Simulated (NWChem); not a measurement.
System: AlH$_{2}$SCl$_{3}$; SMILES of its parts S.[Cl][Al]([Cl])[Cl]

```xyz
7

Al     0.1536    -0.3145     0.0780
Cl    -1.4383    -1.4482    -0.7089
Cl     0.1750    -0.0087     2.1683
Cl     2.0175    -0.3659    -0.9028
S     -0.5948     1.9398    -0.6870
H     -1.6200     2.0818     0.1850
H      0.2538     2.6672     0.0762
```
Atoms are numbered in this order, from 1.

All runs: NWChem. All runs use the structure optimised with PBE0/def2-SVP. Atomic charges in e: unrestrained fits to the electrostatic potential beside Mulliken populations; buried atoms are poorly determined by the fit.

**Question.** What does the run give for B3LYP/def2-SVP? Quantities: ESP Al1; Mulliken Al1; ESP Cl2; Mulliken Cl2; ESP Cl3; Mulliken Cl3; ESP Cl4; Mulliken Cl4; ESP S5; Mulliken S5; relative RMS misfit of the potential (%).

**Answer.** 
```yaml
ESP Al1: 0.59
Mulliken Al1: 0.64
ESP Cl2: -0.27
Mulliken Cl2: -0.29
ESP Cl3: -0.31
Mulliken Cl3: -0.30
ESP Cl4: -0.27
Mulliken Cl4: -0.29
ESP S5: -0.09
Mulliken S5: 0.00
relative RMS misfit of the potential (%): 20
```
